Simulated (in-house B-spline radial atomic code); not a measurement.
Radial electron density of Rf8+, [Rn] 5f10. Computed with a B-spline radial code for spherical atoms: Dirac-Kohn-Sham BHandHLYP, spherical fractional occupations, Fermi nucleus of rms radius 5.95324 fm.

Caution: exact exchange at fractional occupations of open shells leaves self-interaction of up to several eV.

Columns: r (bohr), 4πr²n(r) (electrons per bohr), bar.

```
0.000192    5.418 #
0.000238    7.411 ##
0.000296    10.06 ##
0.000366     13.4 ###
0.000454    17.77 ####
0.000563    23.33 #####
0.000698    30.36 ######
0.000866    39.17 ########
 0.00107    49.77 ###########
 0.00133    62.92 #############
 0.00165    78.24 #################
 0.00204    95.37 ####################
 0.00253    114.3 ########################
 0.00314    133.6 ############################
  0.0039    151.6 ################################
 0.00483    165.9 ###################################
 0.00599    174.2 #####################################
 0.00742      175 #####################################
  0.0092    168.5 ####################################
  0.0114    158.3 ##################################
  0.0141    150.8 ################################
  0.0175    153.4 #################################
  0.0217    169.5 ####################################
   0.027    192.8 #########################################
  0.0334      207 ############################################
  0.0414    200.2 ##########################################
  0.0514      179 ######################################
  0.0637    170.3 ####################################
  0.0789    188.7 ########################################
  0.0979    207.4 ############################################
   0.121    188.3 ########################################
    0.15    147.7 ###############################
   0.186      140 ##############################
   0.231    157.4 #################################
   0.287    138.4 #############################
   0.355    88.42 ###################
    0.44    60.76 #############
   0.546    58.26 ############
   0.677    50.19 ###########
   0.839    35.02 #######
    1.04    22.75 #####
    1.29    13.26 ###
     1.6    5.734 #
    1.98    1.597 
    2.46   0.2441 
    3.05  0.01855 
    3.78 0.0005494 
    4.68 5.935e-06
```

On this grid the curve has 4 maxima, near 0.00742, 0.0334, 0.0979, 0.231 bohr.

The 6p1/2 radial function P(r) = rR(r), positive near the nucleus, with its small component Q(r) (sign convention: Q ≈ (P' + κP/r)/2c):

| r (bohr) | P | Q |
| --- | --- | --- |
| 0.000192 | 0.006391 | 0.01647 |
| 0.000296 | 0.009771 | 0.02215 |
| 0.000454 | 0.0141 | 0.02926 |
| 0.000698 | 0.02001 | 0.03821 |
| 0.00107 | 0.02827 | 0.04909 |
| 0.00165 | 0.04046 | 0.06207 |
| 0.00253 | 0.05835 | 0.076 |
| 0.0039 | 0.08537 | 0.08913 |
| 0.00599 | 0.124 | 0.09691 |
| 0.0092 | 0.1743 | 0.0926 |
| 0.0141 | 0.223 | 0.06841 |
| 0.0217 | 0.2295 | 0.02134 |
| 0.0334 | 0.1198 | -0.03281 |
| 0.0514 | -0.1346 | -0.05445 |
| 0.0789 | -0.3227 | -0.01556 |
| 0.121 | -0.04834 | 0.03546 |
| 0.186 | 0.4318 | 0.01667 |
| 0.287 | 0.01378 | -0.02652 |
| 0.44 | -0.6431 | -0.005178 |
| 0.677 | 0.2212 | 0.01831 |
| 1.04 | 1.126 | 0.005213 |
| 1.6 | 0.6666 | -0.002518 |
| 2.46 | 0.1096 | -0.0007944 |
| 3.78 | 0.003312 | -3.141e-05 |

Cost: the calculation behind this took 4.4 s (wall time) on one thread (processor not recorded).
